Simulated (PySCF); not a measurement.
## The 15-electron isoelectronic series, non-relativistic

Calculated with PySCF 2.14 from differences of total energies of unrestricted determinants, without spin-orbit coupling. Each ion has its own even-tempered basis scaled to its charge (16s10p4d4f for the first); frozen: 1s2. Ionisation energies in eV.

| ion | configuration | UHF | LDA | PBE | PBE0 | r2SCAN | MP2 (outer shells) | CCSD (outer shells) | NIST (with spin-orbit, Breit and QED) |
| --- | --- | --- | --- | --- | --- | --- | --- | --- | --- |
| W⁵⁹⁺ | [Ne] 3s2 3p3 (4S) | 6020.7 | 6020.8 | 6021.7 | 6021.8 | 6022.7 | 6020.7 | 6020.0 | 6093 ± 5 (s) |
| Os⁶¹⁺ | [Ne] 3s2 3p3 (4S) | 6409.2 | 6409.3 | 6410.2 | 6410.3 | 6411.2 | 6409.1 | 6408.5 | 6503 ± 12 (t) |
| Pt⁶³⁺ | [Ne] 3s2 3p3 (4S) | 6809.7 | 6809.7 | 6810.7 | 6810.8 | 6811.7 | 6809.5 | 6808.9 | 6918 ± 19 (t) |
| Hg⁶⁵⁺ | [Ne] 3s2 3p3 (4S) | 7222.5 | 7222.6 | 7223.5 | 7223.7 | 7224.5 | 7222.4 | 7221.7 | 7350 ± 30 (t) |
| Pb⁶⁷⁺ | [Ne] 3s2 3p3 (4S) | 7647.1 | 7647.1 | 7648.1 | 7648.3 | 7649.1 | 7647.0 | 7646.3 | 7790 ± 40 (t) |
| Po⁶⁹⁺ | [Ne] 3s2 3p3 (4S) | 8084.0 | 8083.9 | 8085.0 | 8085.1 | 8086.0 | 8083.7 | 8083.0 | 8240 ± 50 (t) |
| Rn⁷¹⁺ | [Ne] 3s2 3p3 (4S) | 8532.7 | 8532.6 | 8533.7 | 8533.8 | 8534.8 | 8532.6 | 8531.9 | 8710 ± 60 (t) |
| Ra⁷³⁺ | [Ne] 3s2 3p3 (4S) | 8993.9 | 8993.7 | 8994.9 | 8995.0 | 8996.0 | 8993.6 | 8992.9 | 9200 ± 90 (t) |
| Th⁷⁵⁺ | [Ne] 3s2 3p3 (4S) | 9467.0 | 9466.7 | 9467.9 | 9468.1 | 9469.0 | 9466.6 | 9465.8 | 9690 ± 100 (t) |
| U⁷⁷⁺ | [Ne] 3s2 3p3 (4S) | 9952.1 | 9951.8 | 9953.1 | 9953.2 | 9954.2 | 9951.8 | 9951.0 | 10200 ± 120 (t) |

Each ion has its own basis, so a series isn't perfectly smooth.

NIST values marked (s) are semi-empirical, (t) theoretical. Open shells are high-spin determinants of the terms that Hund's rules give; for the heavier ions, far from LS coupling, these are not the ground levels.

All relativistic terms are absent from the calculated values; where these lie close to NIST, scalar and spin-orbit shifts of opposite sign can cancel.
